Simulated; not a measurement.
Dispersion coefficients C6 (hartree bohr^6) between ground-configuration atoms and ions, from the Casimir-Polder integral (3/pi) of alpha_A(iw) alpha_B(iw). All-electron calculation, non-relativistic Kohn-Sham, LB94 model potential, spin-polarised, spherical densities, point nucleus; open shells are filled with parallel spins first. Program: a radial shooting solver on a logarithmic mesh with Libxc functionals. Response by self-consistent Sternheimer equations with the Hartree and adiabatic LDA kernel. For heavy and open-shell atoms this level of theory can miss by tens of per cent.

C6,Sc,Kr2+,Kr+,Sb3+,Sc2+,Ar
Sc,1104,,,,,
Kr2+,151.1,36.89,,,,
Kr+,210.8,49.27,66.09,,,
Sb3+,192.1,41.99,56.44,48.96,,
Sc2+,85.59,21.84,28.96,24.77,13.15,
Ar,218.4,49.35,66.42,56.80,28.85,66.93

Static polarisabilities (bohr^3): Sc ([Ar] 3d1 4s2) 98.65, Kr2+ ([Ar] 3d10 4s2 4p4) 7.480, Kr+ ([Ar] 3d10 4s2 4p5) 10.76, Sb3+ ([Kr] 4d10 5s2) 10.60, Sc2+ ([Ar] 3d1) 4.229, Ar ([Ar]) 11.44. The combination rule 2 Ca Cb / ((alpha_b/alpha_a) Ca + (alpha_a/alpha_b) Cb) gives 57.06 for Sb3+-Ar, against 56.80 from the integral.

Time and hardware: 6 timed runs behind this took 0.38 to 3 s of wall time each (median 0.79 s), on one thread (processor not recorded).
